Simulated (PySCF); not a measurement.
Isomers of C8H11PSi, mass 166.037 u with the commonest isotopes. Method: PBE0/pcSseg-1 in PySCF (dipole) on a GFN2-xTB geometry, gas phase. One conformer each, none proved a minimum here; rigid rotors.

**Question.** Order these by rotational constant A, smallest first.
A. `[SiH3:1][P:2]1[CH2:3][c:4]2[cH:5][cH:6][cH:7][cH:8][c:9]2[CH2:10]1` with Si1–P2–C3–C4 -73°, P2–C3–C4–C5 161°, C8–C9–C10–P2 -161°, Si1–P2–C10–C9 73°
B. `[SiH3:1][c:2]1[cH:3][cH:4][c:5]([CH:6]2[CH2:7][CH2:8]2)[p:9][cH:10]1` with C4–C5–C6–C7 -145°
C. `[SiH3:1][c:2]1[cH:3][p:4][cH:5][cH:6][c:7]1[CH:8]1[CH2:9][CH2:10]1` with C6–C7–C8–C9 -35°
D. `[SiH3:1][c:2]1[cH:3][cH:4][p:5][c:6]([CH:7]2[CH2:8][CH2:9]2)[cH:10]1` with P5–C6–C7–C8 34°

**Answer.** C (1410 MHz), A (1859 MHz), D (1910 MHz), B (3053 MHz).

**Question.** Order these by dipole moment, largest first.
A. `[SiH3:1][c:2]1[cH:3][cH:4][p:5][c:6]([CH:7]2[CH2:8][CH2:9]2)[cH:10]1` with P5–C6–C7–C8 34°
B. `[SiH3:1][P:2]1[CH2:3][c:4]2[cH:5][cH:6][cH:7][cH:8][c:9]2[CH2:10]1` with Si1–P2–C3–C4 -73°, P2–C3–C4–C5 161°, C8–C9–C10–P2 -161°, Si1–P2–C10–C9 73°
C. `[SiH3:1][c:2]1[cH:3][p:4][cH:5][cH:6][c:7]1[CH:8]1[CH2:9][CH2:10]1` with C6–C7–C8–C9 -35°
D. `[SiH3:1][c:2]1[cH:3][cH:4][c:5]([CH:6]2[CH2:7][CH2:8]2)[p:9][cH:10]1` with C4–C5–C6–C7 -145°

**Answer.** C (2.15 D), D (1.51 D), B (1.24 D), A (0.94 D).

**Question.** Order these by out-of-plane moment Σ m c² = (Ia + Ib − Ic)/2, largest first.
A. `[SiH3:1][P:2]1[CH2:3][c:4]2[cH:5][cH:6][cH:7][cH:8][c:9]2[CH2:10]1` with Si1–P2–C3–C4 -73°, P2–C3–C4–C5 161°, C8–C9–C10–P2 -161°, Si1–P2–C10–C9 73°
B. `[SiH3:1][c:2]1[cH:3][cH:4][c:5]([CH:6]2[CH2:7][CH2:8]2)[p:9][cH:10]1` with C4–C5–C6–C7 -145°
C. `[SiH3:1][c:2]1[cH:3][p:4][cH:5][cH:6][c:7]1[CH:8]1[CH2:9][CH2:10]1` with C6–C7–C8–C9 -35°

**Answer.** A (126.80 u·Å²), B (22.59 u·Å²), C (20.79 u·Å²).

```json
{"SMILES": "[SiH3]c1ccc(C2CC2)pc1", "point group": "–", "Ia (u·Å²)": "165.54", "Ib (u·Å²)": "1005.92", "Ic (u·Å²)": "1126.28", "κ": "-0.96", "μa (D)": "0.51", "μb (D)": "1.42", "μc (D)": "0.01"}
{"SMILES": "[SiH3]c1cpccc1C1CC1", "point group": "C1", "Ia (u·Å²)": "358.44", "Ib (u·Å²)": "624.67", "Ic (u·Å²)": "941.53", "κ": "-0.38", "μa (D)": "1.97", "μb (D)": "0.85", "μc (D)": "0.19"}
{"SMILES": "[SiH3]c1ccpc(C2CC2)c1", "point group": "–", "Ia (u·Å²)": "264.58", "Ib (u·Å²)": "842.54", "Ic (u·Å²)": "1061.95", "κ": "-0.83", "μa (D)": "0.20", "μb (D)": "0.92", "μc (D)": "0.01"}
{"SMILES": "[SiH3]P1Cc2ccccc2C1", "point group": "Cs", "Ia (u·Å²)": "271.92", "Ib (u·Å²)": "722.27", "Ic (u·Å²)": "740.58", "κ": "-0.97", "μa (D)": "1.23", "μb (D)": "0.00", "μc (D)": "0.13"}
```

Time and hardware: 4 timed runs behind this (PBE0/pcSseg-1 NMR shielding; inputs of 21 atoms) took 49 s to 2.7 min of wall time each, on one thread of Arm Neoverse N1 or Arm Neoverse V2 (where recorded). Some hosts were shared, so the times are rough.
